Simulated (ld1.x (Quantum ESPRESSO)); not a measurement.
# Building the ultrasoft potential for Cu (Z = 29) (PBE, scalar-relativistic).

ld1.x (Quantum ESPRESSO) 7.5 input, shortened:

```
&input
   title='Cu', zed=29., rel=1, dft='PBE', iswitch=3,
   config='[Ar] 3d9 4s0 4p0'
 /
 &inputp
   pseudotype=3, tm=.true., lloc=-2, rcloc=1.35,
   nlcc=.true., rcore=1.10,
   which_augfun='PSQ', rmatch_augfun_nc=.true.
 /
6
4S  1  0   0.00   0.00  1.55  1.95  0.0
4S  1  0   0.00  -0.80  1.55  1.95  0.0
3P  2  1   6.00   0.00  1.10  1.20  0.0
4P  3  1   0.00   0.00  1.10  1.20  0.0
3D  3  2   9.00   0.00  1.20  1.65  0.0
3D  3  2   0.00  -1.85  1.20  1.65  0.0
 &test
   configts(1)='3p6 3d9 4s0 4p0'
 /
```

Results:

```json
{"Cutoffs needed": "60 Ry and 100 Ry (the cutoffs (Ry, on a coarse ladder) from which the occupation-weighted sum of valence levels, in a spherical-Bessel basis at the reference potential, stays within 10 and 1 mRy of its value at 400 Ry)", "Ghost test": "no extra level below or beside the all-electron valence levels (s, p, d, f tested) (spherical-Bessel basis up to 400 Ry, 20 bohr box)", "Configuration tests": "test run stopped at test 3 of 7 (negative rho)", "Lowest eigenvalue of the overlap operator": "0.12 (p channel)", "Density cutoff estimated by the generator": "279 Ry"}
```

Generation and tests took about 1.2 s on one core of a shared server CPU.
